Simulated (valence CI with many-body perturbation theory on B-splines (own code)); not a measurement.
Values are calculated unless marked as measured or tabulated.
# Fm LXIX: what the settings do

Method: valence CI with perturbative core correlation (CI+MBPT): four valence electrons over a frozen Dirac-Fock core [Ar] 3d10, a basis of 6 s, 6 p, 5 d, 3 f, 1 g functions for each j, with the one-electron correlation potential Σ1 (screened to all orders), the two-electron term Σ2, the three-electron term Σ3, Breit, model QED; selected single and double excitations, second order for the rest, scaled by the run's own slope (own B-spline code, finite nucleus).

The last digits are not significant, and no measured levels were compared; by estimate large intervals hold to a few tenths of a per cent, small ones and those within an open d or f shell to about a per cent.

The reference run has the lowest level (4s^2 4p1/2^2) J=0 and an ionisation energy of 5420.26 eV. Its largest variational space holds 9998 state functions.

Levels are named by their leading jj configuration (3d3/2^4 stands for four electrons in 3d with j = 3/2), which in mixed levels can hold well under half, so a name can repeat and another be missing.

Changed runs:
A. size limit of the variational space 10000 → 1500; second order for the rest on → off
B. core polarisation of operators on → off; highest l with Σ1, explicit Σ2 and valence Breit (higher l get mean screening factors) 3 → 2
C. correlating orbitals by l 3 3 3 2 1 → 4 4 3 0 0; Breit term on → off; QED terms on → off
D. Davidson tolerance 2e-05 → 0.03 (bad on purpose)

Excitation energies of the reference run in cm⁻¹, and shifts in cm⁻¹:

| Level | Reference | A | B | C | D |
| --- | --- | --- | --- | --- | --- |
| (4s^2 4p1/2 4p3/2) J=1 | 3935690 | +358 | -52 | +41970 | 0 |
| (4s^2 4p1/2 4p3/2) J=2 | 3986530 | +941 | -31 | +43604 | 0 |
| (4s 4p1/2^2 4p3/2) J=2 | 5326760 | +801 | -47 | +46139 | 0 |
| (4s 4p1/2^2 4p3/2) J=1 | 5501670 | +603 | -7.7 | +46167 | 0 |
| (4s^2 4p1/2 4d3/2) J=2 | 5935870 | +909 | +139 | +57092 | 0 |
| (4s^2 4p1/2 4d3/2) J=1 | 6178380 | +702 | +205 | +56863 | 0 |
| (4s^2 4p1/2 4d5/2) J=2 | 6842760 | +1067 | +134 | +67374 | +0.1 |
| (4s^2 4p1/2 4d5/2) J=3 | 6857840 | +658 | +164 | +69803 | 0 |
| (4s 4p1/2^2 4d3/2) J=1 | 7342550 | +316 | +146 | +58218 | 0 |
| (4s 4p1/2^2 4d3/2) J=2 | 7393890 | +960 | +172 | +59839 | 0 |
| (4s^2 4p3/2^2) J=2 | 7963120 | +686 | -113 | +84480 | 0 |
| (4s^2 4p3/2^2) J=0 | 8076700 | +13 | +17 | +83539 | 0 |
| Ionisation energy (eV) | 5420.26 | -0.00026 | -0.011 | +10.93 | 0 |

Cost: 5 timed runs behind this took 19 to 27 s of wall time each (median 23 s), on one thread of AMD EPYC 7R43 (Zen 3). The hosts were shared with other jobs, which can slow a run.
